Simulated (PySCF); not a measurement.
Screening by computed properties: pick the candidate that meets the target.

Each SMILES stands for a single optimised conformer of the isolated species, non-relativistic unless stated. Electronic properties by PySCF.

The conformers computed, where there is a choice (atom-mapped SMILES and torsion angles):
- `[N:1]#[C:2][CH2:3][CH2:4][O:5][C:6]1=[CH:7][SiH2:8][CH:9]=[CH:10]1`: C2–C3–C4–O5 180°, C3–C4–O5–C6 180°, C4–O5–C6–C7 0°
- `[O:1]=[C:2](/[CH:3]=[CH:4]/[Cl:5])[NH:6][CH:7]1[CH2:8][CH2:9][CH2:10]1`: O1–C2–C3–C4 1°, O1–C2–N6–C7 0°, C2–N6–C7–C8 -128°
- `[CH3:1][O:2][SiH2:3][O:4][c:5]1[cH:6][cH:7][o:8][cH:9]1`: C1–O2–Si3–O4 180°, O2–Si3–O4–C5 178°, Si3–O4–C5–C6 172°

The conformers of `CO[C@@H]1CC(=O)[SiH2]C1=O` and `CCOC1OCOCO1` aren't listed.

(1) Wanted: HOMO–LUMO gap above 6.4 eV (PBE0/pcSseg-1) and HOMO energy below -7.7 eV (PBE0/pcSseg-1), at GFN2-xTB geometries. Which candidate meets both?
A. `CCOC1OCOCO1`
B. `N#CCCOC1=C[SiH2]C=C1`
C. `CO[C@@H]1CC(=O)[SiH2]C1=O`
D. `CO[SiH2]OC1=COC=C1`
E. `O=C(/C=C/Cl)NC1CCC1`

Answers

(1) A. Computed values:
| species | HOMO–LUMO gap | HOMO energy |
| --- | --- | --- |
| CO[C@@H]1CC(=O)[SiH2]C1=O | 4.65 eV | -6.59 eV |
| N#CCCOC1=C[SiH2]C=C1 | 5.25 eV | -6.70 eV |
| O=C(/C=C/Cl)NC1CCC1 | 6.12 eV | -7.37 eV |
| CO[SiH2]OC1=COC=C1 | 6.76 eV | -6.41 eV |
| CCOC1OCOCO1 | 9.61 eV | -8.09 eV |

Cost: 5 timed runs behind this (PBE0/pcSseg-1 NMR shielding; inputs of 17 to 20 atoms) took 27 s to 2.6 min of wall time each (median 51 s), on one thread of Arm Neoverse V1 or Intel Xeon at 2.5 GHz (where recorded). Some hosts were shared with other jobs.
